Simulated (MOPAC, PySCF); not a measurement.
C8H10SSi, SMILES `C=Cc1cc(S)ccc1[SiH3]` (C–C–C–C torsion -23°, C–C–S–H torsion 2°), neutral singlet in the gas phase. 

Cartesian coordinates (Å):
SMILES: [SiH3]c1c(C=C)cc(S)cc1
```xyz
20

C     -1.3614    -2.2938     1.2549
C     -1.3956    -1.0985     0.6493
C     -0.2358    -0.2647     0.2784
C      0.9936    -0.4266     0.9381
C      2.1132     0.3362     0.5896
S      3.6862     0.1709     1.3971
C      2.0006     1.2913    -0.4334
C      0.7798     1.4654    -1.0804
C     -0.3569     0.7075    -0.7479
Si    -1.9514     0.9989    -1.7065
H     -0.4222    -2.7861     1.5221
H     -2.2828    -2.8319     1.4888
H     -2.3774    -0.6906     0.3835
H      1.0673    -1.1494     1.7528
H      3.3287    -0.8229     2.2403
H      2.8633     1.8996    -0.7148
H      0.7140     2.2167    -1.8720
H     -2.3991    -0.2283    -2.4282
H     -3.0695     1.4252    -0.8120
H     -1.6946     2.0809    -2.6996
```
Charge 0, multiplicity 1.

All levels are single points at this geometry (B3LYP-D3(BJ)/def2-SVP); Pople sets use spherical d functions. Orbital energies aren't observables, and empty levels follow the basis.

```
level                            HOMO (eV)  LUMO (eV)  gap (eV)  dipole (D)  vertical IE, Delta-SCF (eV)
-------------------------------  ---------  ---------  --------  ----------  ---------------------------
ωB97X-D3(BJ)/def2-TZVP in PySCF      -8.60       0.51      9.11        0.98                         8.30
B3LYP/6-31G* in PySCF                -6.05      -1.19      4.86        1.08                         7.81
B3LYP/LANL2DZ in PySCF               -6.17      -1.38      4.79        1.18                            –
M06-2X/6-31G* in PySCF               -7.34      -0.31      7.03        1.10                            –
AM1 in MOPAC                         -8.55      -0.23      8.32        1.48                            –
PM6 in MOPAC                         -8.78      -0.50      8.28        1.39                            –
```
